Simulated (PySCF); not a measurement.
# A survey of 19F NMR shifts

PySCF calculation with PBE0/pcSseg-1 with gauge-including orbitals and geometry: GFN2-xTB; one computed conformer, rapidly exchanging positions averaged, gas phase, relativity neglected.

Shieldings were converted by a linear fit to measured shifts: 19F (scatter 6.0 ppm rms, 7.0 ppm with the 5 outliers that the fit left out vs CFCl3, solution or neat liquid, with a term for F on sp3 carbon). A few per cent of atoms miss by over 2 rms, more outside the fitted compound classes.

(1) Give the 19F shifts of `FC(F)O[C@H]1C=COC1`, `O=C1CO[C@@H]1[C@H](F)CF`, `O=C1CC[C@@H](OC(F)F)C1`.

(2) Match the shifts 25.8, -72.3, -279.9 ppm to `OC(C(F)(F)F)(C(F)(F)F)C(F)(F)F`, `CO[C@H](C)C(=O)F`, `FC[SiH]1N[SiH2]N[SiH2]N1`.

## Answers

(1) 
```tsv
compound	environment	δ (ppm)
[F:1][CH:2]([F:3])[O:4][C@H:5]1[CH:6]=[CH:7][O:8][CH2:9]1	F1: fluorine of a CF2 group	-80.8
[F:1][CH:2]([F:3])[O:4][C@H:5]1[CH:6]=[CH:7][O:8][CH2:9]1	F3: fluorine of a CF2 group	-89.2
[O:1]=[C:2]1[CH2:3][O:4][C@@H:5]1[C@H:6]([F:7])[CH2:8][F:9]	F7: fluorine on an sp3 carbon	-210.4
[O:1]=[C:2]1[CH2:3][O:4][C@@H:5]1[C@H:6]([F:7])[CH2:8][F:9]	F9: fluorine on an sp3 carbon	-238.7
[O:1]=[C:2]1[CH2:3][CH2:4][C@@H:5]([O:6][CH:7]([F:8])[F:9])[CH2:10]1	F9: fluorine of a CF2 group	-74.1
[O:1]=[C:2]1[CH2:3][CH2:4][C@@H:5]([O:6][CH:7]([F:8])[F:9])[CH2:10]1	F8: fluorine of a CF2 group	-78.8
```

(2) 25.8: CO[C@H](C)C(=O)F (fluorine bonded to C); -72.3: OC(C(F)(F)F)(C(F)(F)F)C(F)(F)F (fluorine of a CF3 group); -279.9: FC[SiH]1N[SiH2]N[SiH2]N1 (fluorine on an sp3 carbon).

Timing: 6 timed runs behind this (PBE0/pcSseg-1 NMR shielding; inputs of 14 to 18 atoms) took 20 to 75 s of wall time each (median 41 s), on one thread of various Arm Neoverse and Intel Xeon processors (where recorded). Some hosts were shared with other jobs, which can slow a run.
